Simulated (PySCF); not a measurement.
C$_{2}$H$_{7}$N, charge +1, doublet, at a GFN2-xTB geometry (a state made from the parent by changing its charge; the spin is typed, not shown lowest).

Here is a job for PySCF.
```python
from pyscf import gto, scf, cc

mol = gto.M(
    atom='''
C     1.16462032    0.49450601    0.01295376
C     0.05101631   -0.49634506   -0.14504533
N    -1.22392597   -0.02923642    0.12425339
H     2.12232609    0.03717846   -0.21925933
H     1.02729538    1.35887726   -0.64090065
H     1.20823305    0.88895655    1.03080842
H     0.25043837   -1.41179642    0.46113189
H     0.07477930   -0.95558498   -1.16180745
H    -2.03205693   -0.63143980    0.04244100
H    -1.37735325    0.92949821    0.41036181
''',
    basis='sto-3g',
    charge=1,
    spin=1,
    verbose=5,
)

mf = scf.UHF(mol)
mf.kernel()

mycc = cc.CCSD(mf, frozen=2)
mycc.kernel()
et = mycc.ccsd_t()
print('E(CCSD(T)) = %.10f' % (mycc.e_tot + et))
```

### Question
Give the SCF-reference HOMO energy at the level CCSD(T)/STO-3G run with PySCF.

### Answer
-18.09 eV

### Question
Predict the SCF-reference Mulliken (on the basis functions themselves) charges in atom order from CCSD(T)/STO-3G.

### Answer
C1 -0.19, C2 -0.02, N3 -0.12, H4 0.12, H5 0.10, H6 0.10, H7 0.16, H8 0.16, H9 0.35, H10 0.35

### Question
Estimate the MP2 correlation energy that CCSD(T)/STO-3G returns for this input.

### Answer
-0.1426 Eh

### Question
Predict the total energy from CCSD(T)/STO-3G.

### Answer
-132.5800 Eh

### Question
Give the nuclear repulsion energy at the level CCSD(T)/STO-3G.

### Answer
84.0183 Eh

### Question
What number of basis functions does CCSD(T)/STO-3G give?

### Answer
22

These values belong to the state on which the SCF converged, which isn't shown to be the lowest.
